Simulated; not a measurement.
`[CH3][AlH][GeH2][NH2]`, 12 atoms. The species carries charge 0 and has multiplicity 1. Correlated methods include outer-core shells of Ge, which these sets cover unevenly. Scalar relativity is left out up to krypton. All runs use 4 threads of an Arm Neoverse V2 on a shared host. Correlated methods freeze the cores.

Give the basis size and wall time and peak host memory of each of these runs. RKS PBE0-D4/def2-TZVP relaxation (38 steps); RKS BLYP-D4/def2-TZVPP energy; RKS PBE0-D4/def2-QZVPP energy; RKS PBE0-D4/def2-TZVP frequencies; RKS PBE0-D4/def2-SVP energy; direct RPA on PBE orbitals/def2-TZVPP energy; RKS PBE-D4/def2-TZVPP energy and forces; RKS LC-ωPBE/def2-TZVPP energy; RHF-CCSD(T)/def2-SVP energy; RKS CAM-B3LYP-D4/def2-TZVPP energy; RHF-MP2/def2-QZVPP energy; RKS ωB97M-V/def2-QZVPP energy. (Best estimate.)

The calculation gave: Other jobs shared the machine, so times are rough.

```
                                level                    job  functions  wall time  peak host memory (GiB)
                 RKS PBE0-D4/def2-SVP                 energy        118      1.6 s                    0.26
               RKS BLYP-D4/def2-TZVPP                 energy        264      2.6 s                    0.35
                RKS PBE-D4/def2-TZVPP      energy and forces        264        3 s                    0.35
               RKS LC-ωPBE/def2-TZVPP                 energy        264      3.3 s                    0.53
          RKS CAM-B3LYP-D4/def2-TZVPP                 energy        264      4.8 s                    0.83
                 RHF-CCSD(T)/def2-SVP                 energy        118        9 s                    0.61
direct RPA on PBE orbitals/def2-TZVPP                 energy        264       10 s                    0.68
               RKS PBE0-D4/def2-QZVPP                 energy        513       13 s                     2.1
               RKS ωB97M-V/def2-QZVPP                 energy        513       28 s                     2.5
                   RHF-MP2/def2-QZVPP                 energy        513       32 s                     3.3
                RKS PBE0-D4/def2-TZVP  relaxation (38 steps)        195    2.4 min                    0.57
                RKS PBE0-D4/def2-TZVP            frequencies        195      3 min                    0.54
```

LC-ωPBE has ω = 0.4 bohr⁻¹.
